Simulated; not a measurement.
Starting geometry of a relaxation: F3H3Si3, drawn as F/[SiH]=[Si](\F)[SiH2]F.

```xyz
9

F      0.8750     2.3597     0.1618
Si     0.4471     0.7345     0.0249
Si    -1.6857     0.1157     0.2596
Si     1.8676    -0.6611    -0.3530
F     -1.8088    -1.5556     0.0727
F      3.4790    -0.1976    -0.5308
H     -2.5042     0.7855    -0.7618
H     -2.1605     0.4962     1.5982
H      1.4904    -2.0773    -0.4716
```
Charge 0, spin multiplicity 1.

Level of theory: PBE0/def2-TZVP, restricted.

After 10 energy evaluations the energy has fallen by 13.9 kcal/mol and the intended bonds are there. The end point (Cs): first-order saddle, 177i cm⁻¹. The lowest imaginary mode moves mainly H9. The symmetry of the start probably held the run here.
Pushed off the saddle, the structure relaxes by a further 3.97 kcal/mol and now the bonds are those of the previous point (now against before: Si–Si 2.22/2.36 against 2.13/2.32 Å; sorted bond angles differing by up to 15°; F–Si–Si–Si torsions 38/159° against 0/180°). The end point (C1): minimum.

Final geometry:
Bonds (Å): F1–Si2 1.611, Si2–Si3 2.361, Si2–Si4 2.217, Si3–F5 1.607, Si3–H7 1.485, Si3–H8 1.485, Si4–F6 1.597, Si4–H9 1.488; angles (°): F1–Si2–Si3 109.5, F1–Si2–Si4 118.6, Si3–Si2–Si4 104.7, Si2–Si3–F5 106.1, Si2–Si3–H7 111.1, Si2–Si3–H8 114.1, F5–Si3–H7 107.5, F5–Si3–H8 109.1, H7–Si3–H8 108.7, Si2–Si4–F6 125.0, Si2–Si4–H9 113.8, F6–Si4–H9 107.5.

Another start of this set ends 20.5 kcal/mol lower at this level (F[Si@H]1[SiH2][Si]1(F)F; C1). Bonds are judged by distance (1.2 times the sum of covalent radii, 1.32 for bridging hydrogen, 1.5 where pieces are held stiffly; atoms across a flat four-ring of two O, N, S or halogen bridges, and doubly bridged s-block atoms, are not joined).
